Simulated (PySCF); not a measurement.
Ionisation energy of Po⁴⁷⁺ by level of theory

Po⁴⁷⁺ [Kr] 4d1 [4d3/2^1, M_J = 3/2] → Po⁴⁸⁺ [Kr], as a difference of total energies. All numbers are calculated (PySCF 2.14, the two-component X2C-1e Hamiltonian, in an uncontracted even-tempered set (16 s from 6.6 bohr⁻², ratio 2.8; 14 p from 8.5 bohr⁻², ratio 2.8; 9 d from 8.5 bohr⁻², ratio 2.8; 3 f from 30 bohr⁻², ratio 3)). Correlated levels: [Ar] 3d10 frozen; the 96 highest virtual spinors dropped. "Screened" scales the spin-orbit matrix elements by Boettger's factors to mimic the two-electron term; Breit and QED terms are absent.

```json
{"method": "GHF (spin-free)", "ionisation energy (eV)": "2458.8"}
{"method": "GMP2 (spin-free)", "ionisation energy (eV)": "2458.7"}
{"method": "GHF (screened spin-orbit)", "ionisation energy (eV)": "2481.5"}
{"method": "GMP2 (screened spin-orbit)", "ionisation energy (eV)": "2481.5"}
```

Breit and QED terms and the two-electron picture change are absent.

The spin-free rows lack the spin-orbit shift.

For comparison: 2480 ± 4 eV (theoretical estimate listed by NIST; NIST Atomic Spectra Database, ionization energies).
